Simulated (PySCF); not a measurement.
**ORD: `F[C@H]1[SiH2]C[C@@H]1S[SiH3]`, C$_{3}$H$_{9}$FSSi$_{2}$**

Molfile (atoms numbered from 1):
```
C3H9FSSi2
     RDKit          3D

 16 16  0  0  0  0  0  0  0  0999 V2000
   -0.0093   -0.0251   -1.7302 F   0  0  0  0  0  0  0  0  0  0  0  0
   -0.5944    0.3889   -0.5470 C   0  0  1  0  0  0  0  0  0  0  0  0
   -2.3901   -0.1862   -0.1192 Si  0  0  0  0  0  4  0  0  0  0  0  0
   -1.3637   -0.5635    1.4502 C   0  0  0  0  0  0  0  0  0  0  0  0
   -0.0540   -0.3594    0.6733 C   0  0  2  0  0  0  0  0  0  0  0  0
    1.2298    0.5304    1.6260 S   0  0  0  0  0  0  0  0  0  0  0  0
    2.8412    0.4814    0.2146 Si  0  0  0  0  0  4  0  0  0  0  0  0
   -0.4158    1.4658   -0.4823 H   0  0  0  0  0  0  0  0  0  0  0  0
   -2.7998   -1.3534   -0.8912 H   0  0  0  0  0  0  0  0  0  0  0  0
   -3.3966    0.8671   -0.0597 H   0  0  0  0  0  0  0  0  0  0  0  0
   -1.4376   -1.5356    1.9309 H   0  0  0  0  0  0  0  0  0  0  0  0
   -1.4645    0.1944    2.2256 H   0  0  0  0  0  0  0  0  0  0  0  0
    0.3745   -1.3109    0.3564 H   0  0  0  0  0  0  0  0  0  0  0  0
    3.9566    0.9904    0.9917 H   0  0  0  0  0  0  0  0  0  0  0  0
    2.5090    1.3323   -0.9198 H   0  0  0  0  0  0  0  0  0  0  0  0
    3.0070   -0.9075   -0.1957 H   0  0  0  0  0  0  0  0  0  0  0  0
  1  2  1  0
  2  3  1  0
  3  4  1  0
  4  5  1  0
  5  6  1  0
  6  7  1  0
  5  2  1  0
  2  8  1  1
  3  9  1  0
  3 10  1  0
  4 11  1  0
  4 12  1  0
  5 13  1  6
  7 14  1  0
  7 15  1  0
  7 16  1  0
M  END
```

Method: PySCF 2.14.0, TDDFT B3LYP/def2-SVPD circular dichroism and optical rotation, one conformer, gas phase. Geometry: GFN2-xTB.

The molecule is flexible and this is one conformer; a measurement averages over conformers. States above about 6.6 eV (minus the energy of the highest occupied orbital) lie near or above the ionisation threshold and depend on the basis.

Stereocentres: C2 S, C5 S.

Task: What is the specific rotation at 633, 589.3, 546, 436, 405, 365, 355 nm?

Result: [α] in deg dm⁻¹ (g/mL)⁻¹:
| λ (nm) | origin-invariant length gauge | modified velocity gauge | length gauge (centre of mass) | isotropic polarisability (au) |
| --- | --- | --- | --- | --- |
| 633 | -208.8 | -202.2 | -211.3 | 114.9 |
| 589.3 | -246.4 | -238.8 | -249.4 | 115.5 |
| 546 | -295.4 | -286.4 | -298.9 | 116.2 |
| 436 | -522.8 | -508.8 | -529.0 | 119.2 |
| 405 | -641.4 | -625.4 | -649.1 | 120.7 |
| 365 | -875.7 | -856.4 | -886.2 | 123.2 |
| 355 | -957.4 | -937.1 | -968.8 | 124.0 |

Task: And for the mirror image at 589.3 nm?

Result: +246.4 deg dm⁻¹ (g/mL)⁻¹ (origin-invariant length gauge): the same size and the opposite sign.

Task: What is the molar rotation [Φ] = [α]·M/100 of the geometry above at 589.3 nm?

Result: With M = 152.33 g/mol, -375.4 deg cm² dmol⁻¹ (origin-invariant length gauge).

The first excitation lies at 5.28 eV (235 nm) with R = +4.0 × 10⁻⁴⁰ esu² cm² (velocity form).

Cost: the PySCF run behind this (16 atoms in its input) took 1.9 min of wall time on one thread of Arm Neoverse V2, with a peak memory of 1 GiB. The host was shared with other jobs.
